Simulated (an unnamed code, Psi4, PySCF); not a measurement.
C$_{2}$H$_{8}$Cl$_{2}$N$_{2}$Si (SMILES CN(C)[Si](N)(Cl)Cl), singlet, at a GFN2-xTB geometry, atoms displaced at random by about 0.08 Å a coordinate. Base run: HF/STO-3G, gradient (PySCF).

Input for PySCF:
```python
from pyscf import gto, scf

mol = gto.M(
    atom='''
C    -0.67337008    2.28766534    0.02211566
N    -0.59997659    1.10073562   -0.53478416
C    -1.77861705    0.92601198   -1.36088700
Si    0.42232591   -0.00665103    0.08250296
N     1.94994653    0.49169120    0.23854850
Cl   -0.27460465   -0.75816275    1.79953665
Cl    0.32595266   -1.60734587   -1.31955995
H    -1.48841850    2.57911399    0.71349198
H    -0.69884754    3.20246139   -0.75462130
H     0.11128266    2.67057980    0.64692254
H    -1.77523253    1.51271878   -2.14220625
H    -2.78336398    1.05763829   -0.68615021
H    -1.81370831   -0.10362873   -1.75996340
H     2.53194925    0.04494284    1.07568967
H     2.38954639    0.96412169   -0.65526299
''',
    basis='sto-3g',
    verbose=4,
)

mf = scf.RHF(mol)
mf.kernel()
g = mf.nuc_grad_method()
grad = g.kernel()
```

Programs used: unnamed code, Psi4, PySCF; a row that names a program was run with it.

The coordinate followed is z of atom 14.

Variants of this job, named by their change:

```tsv
change	dE/dx (Eh/bohr)	net force (Eh/bohr)
base	0.078571	0.000000
density fitting = on	0.078571	0.000000
code = unnamed	0.078571	0.000000
finite difference step (bohr) = 1e-4; conv_tol = 1e-11	0.078571	-
finite difference step (bohr) = 1e-5; conv_tol = 1e-11	0.078571	-
finite difference step (bohr) = 0.01; conv_tol = 1e-11	0.078566	-
finite difference step (bohr) = 0.05; conv_tol = 1e-11	0.078431	-
finite difference step (bohr) = 0.2; conv_tol = 1e-11	0.076336	-
conv_tol = 1e-4	0.078598	0.000000
code = psi4	0.078572	0.000000
conv_tol = 1e-11	0.078571	0.000000
density fitting = on; auxbasis_response = off	0.078542	0.000443
```

The net force is zero for an exact gradient.
